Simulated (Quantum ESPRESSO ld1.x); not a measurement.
Values are calculated unless marked as measured or tabulated.
Fr+, 86 electrons, occupied as [Xe] 4f14 5d8 6s2 6p6 7p2 (not the ground configuration). Level of theory: Dirac Kohn-Sham, BLYP, spin-unpolarised, spherical densities, point nucleus; open shells fill j = l - 1/2 first (ld1.x of Quantum ESPRESSO 7.5).

Spin-orbit splittings of the eigenvalues, e(l+1/2) - e(l-1/2), with zeta = 2 splitting/(2l+1) and mean radii in bohr:

\begin{tabular}{lrrrrr}
shell & occ. & splitting (eV) & zeta (eV) & <r> j=l-1/2 & <r> j=l+1/2 \\ \hline
2p & 6 & 2911 & 1941 & 0.05010 & 0.05966 \\
3p & 6 & 660.6 & 440.4 & 0.1506 & 0.1679 \\
3d & 10 & 137.6 & 55.04 & 0.1453 & 0.1505 \\
4p & 6 & 167.2 & 111.5 & 0.3494 & 0.3849 \\
4d & 10 & 31.11 & 12.44 & 0.3849 & 0.3958 \\
4f & 14 & 7.638 & 2.182 & 0.3939 & 0.3996 \\
5p & 6 & 36.69 & 24.46 & 0.7828 & 0.8620 \\
5d & 8 & 5.311 & 2.124 & 0.9893 & 1.018 \\
6p & 6 & 6.183 & 4.122 & 1.857 & 2.071 \\
6d & 0 & 0.5004 & 0.2002 & 3.015 & 3.124 \\
7p & 2 & 0.8638 & 0.5759 & 4.731 & 5.201 \\
\end{tabular}

Timing: the calculation behind this took 0.85 s of wall time on one thread (processor not recorded).
